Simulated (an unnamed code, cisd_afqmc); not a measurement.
System: HBO, charge 0, singlet. HBO (SMILES B=O).
wB97X-D3(BJ)/def2-SVP geometry:
```xyz
3

B      0.0000     0.0000    -0.6016
O      0.0000     0.0000     0.5993
H      0.0000     0.0000    -1.7868
```

Total energies in cc-pVDZ, 10 correlated electrons, 2 frozen orbitals. Open shells are spin-unrestricted; no spin-orbit coupling. Correlated methods leave the cores frozen. No relativity. The Monte Carlo rows (phaseless AFQMC, CISD trial, step 0.005/hartree) carry one-sigma bars that omit the constraint's bias. Outlying blocks are dropped, and bars are widened where a walk drifts. Over all cases where full CI ran beside it in this data, AFQMC minus full CI had a median of +0.1 mEh and passed +0.4 mEh in a tenth of the cases.

```csv
method,program,energy (Eh),minus AFQMC/CISD (mEh)
HF,unnamed code,-100.17384,285.7 ± 0.2
MP2,unnamed code,-100.44184,17.7 ± 0.2
CCSD,unnamed code,-100.44941,10.1 ± 0.2
CCSD(T),unnamed code,-100.45851,1.0 ± 0.2
AFQMC/CISD,cisd_afqmc,-100.4595 ± 0.0002,0.0
```

The unnamed code is a quantum-chemistry and plane-wave program.
